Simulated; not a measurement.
C2H7BSi (`[SiH3]B1CC1`), charge 0, multiplicity 1.

(1) Give a relaxed structure at PBE0-D4/def2-TZVP (the Gaussian-basis code of the program). (Estimate.)

## Answers

(1) The calculation gave: 
```xyz
11

Si    0.8881   -0.0949    1.7427
B    -0.0304    0.0433   -0.0085
C    -0.8512    0.7969   -1.0597
C    -0.3952   -0.6292   -1.3386
H     2.3408   -0.3220    1.4958
H     0.7466    1.1036    2.6123
H     0.3592   -1.2745    2.4842
H    -0.3846    1.6040   -1.6180
H    -1.9084    0.9726   -0.8799
H     0.3799   -0.7840   -2.0842
H    -1.1448   -1.4158   -1.3461
```
Point group Cs.
This is one stationary point; other conformers may exist.

Wall time of a run on this molecule: PBE0-D4/def2-TZVP vibrational analysis, 3.4 min. It ran on 2 threads of Arm Neoverse V1. Shared host; development build.
